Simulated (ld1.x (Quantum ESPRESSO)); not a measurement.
**u(r) = r·R(r): atom against pseudo-atom (Bk)**

Columns: radius, all-electron u(r) and pseudo u(r) of the 6d shell (level -3.61 eV) of berkelium in the configuration [Rn] 5f9 6d0 7s1.5 7p0; PBEsol, scalar-relativistic, TM scheme, ld1.x (Quantum ESPRESSO) 7.5.

```csv
r (bohr),all-electron,pseudo
0.210,-0.1306,-0.0022
0.420,0.0662,-0.0167
0.630,0.2361,-0.0527
0.840,0.1194,-0.1136
1.050,-0.0841,-0.1961
1.260,-0.2662,-0.2910
1.470,-0.3998,-0.3861
1.680,-0.4878,-0.4693
1.890,-0.5401,-0.5322
2.100,-0.5666,-0.5712
2.310,-0.5751,-0.5878
2.520,-0.5714,-0.5864
2.730,-0.5596,-0.5725
2.940,-0.5426,-0.5515
3.150,-0.5224,-0.5273
3.360,-0.5000,-0.5021
3.570,-0.4764,-0.4770
3.780,-0.4520,-0.4521
3.990,-0.4273,-0.4273
4.200,-0.4025,-0.4025
4.410,-0.3779,-0.3779
4.620,-0.3537,-0.3537
4.830,-0.3301,-0.3301
5.040,-0.3074,-0.3074
5.250,-0.2856,-0.2856
5.460,-0.2648,-0.2648
```

(1) How many radial nodes do the two functions have?

(2) At about which radius was the pseudo-wave matched?

(3) Where does each function peak?

(4) Is the pseudo-wave norm-conserving?

Results:

(1) The all-electron 6d function has n − l − 1 = 3 (the table is too coarse to show those close to the nucleus); the pseudo-wave has 0, since the states of the same l below it are removed with the core.

(2) 4.20 bohr. The columns agree to 0.0005 from 3.78 bohr on; several derivatives are matched, so the curves merge somewhat inside the radius.

(3) Outermost all-electron maximum near 2.31 bohr, pseudo maximum near 2.31 bohr (to the table’s step).

(4) Yes: the TM scheme keeps the norm inside the radius equal to the all-electron one, which fixes the energy derivative of the logarithmic derivative at the level.

Time and hardware: the calculation behind this took 7.4 s on one thread (processor not recorded).
